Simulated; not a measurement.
Problem. Species: Bk. Configuration: [Rn] 5f9 7s2 (the NIST ground configuration). Method: Dirac Kohn-Sham, B86b exchange with PBE correlation, spin-unpolarised, spherical densities, finite nucleus; open shells fill j = l - 1/2 first; Fermi nuclear charge, rms radius 5.82 fm (estimated from 0.836 A^(1/3) + 0.57 fm); computed with a radial shooting solver on a logarithmic mesh with Libxc functionals. Some entries of the table are withheld. Estimate them.

| orbital | occ. | eigenvalue (hartree) | r(max) (bohr) |
|---|---|---|---|
| 1s1/2 | 2 | -4840.167 | 0.007361 |
| 2s1/2 | 2 | -922.5939 | 0.04471 |
| 2p1/2 | 2 | -892.4684 | (1) |
| 2p3/2 | 4 | -708.8387 | (2) |
| 3s1/2 | 2 | -236.7625 | 0.1266 |
| 3p1/2 | 2 | -222.7421 | (3) |
| 3p3/2 | 4 | -179.8463 | (4) |
| 3d3/2 | 4 | (5) | 0.1038 |
| 3d5/2 | 6 | (6) | 0.1088 |
| 4s1/2 | 2 | -62.11128 | 0.2809 |
| 4p1/2 | 2 | -55.63207 | 0.2762 |
| 4p3/2 | 4 | -44.15304 | 0.3123 |
| 4d3/2 | 4 | -33.85137 | 0.2992 |
| 4d5/2 | 6 | -31.78072 | 0.3094 |
| 4f5/2 | 6 | -18.21376 | 0.2599 |
| 4f7/2 | 8 | -17.65045 | 0.2643 |
| 5s1/2 | 2 | -14.04936 | 0.5757 |
| 5p1/2 | 2 | (7) | 0.5888 |
| 5p3/2 | 4 | (8) | 0.6617 |
| 5d3/2 | 4 | -4.68440 | 0.7053 |
| 5d5/2 | 6 | -4.25542 | 0.7285 |
| 6s1/2 | 2 | -1.97735 | 1.216 |
| 6p1/2 | 2 | -1.21045 | 1.321 |
| 6p3/2 | 4 | -0.76819 | 1.535 |
| 5f5/2 | 6 | -0.14990 | 0.8902 |
| 7s1/2 | 2 | -0.14552 | 3.346 |
| 5f7/2 | 3 | -0.09696 | 0.9092 |
| 7p1/2 | 0 | -0.04885 | 4.423 |
| 6d3/2 | 0 | -0.04355 | (9) |
| 6d5/2 | 0 | -0.02897 | (10) |
| 7p3/2 | 0 | -0.02871 | 5.329 |

Solution. 
(1) 2p1/2 r(max) (bohr): 0.03138
(2) 2p3/2 r(max) (bohr): 0.04098
(3) 3p1/2 r(max) (bohr): 0.1167
(4) 3p3/2 r(max) (bohr): 0.1356
(5) 3d3/2 eigenvalue (hartree): -157.6039
(6) 3d5/2 eigenvalue (hartree): -149.1748
(7) 5p1/2 eigenvalue (hartree): -11.42405
(8) 5p3/2 eigenvalue (hartree): -8.54076
(9) 6d3/2 r(max) (bohr): 2.318
(10) 6d5/2 r(max) (bohr): 2.547

Time and hardware: the run behind this took 0.22 s of wall time on one thread (processor not recorded).
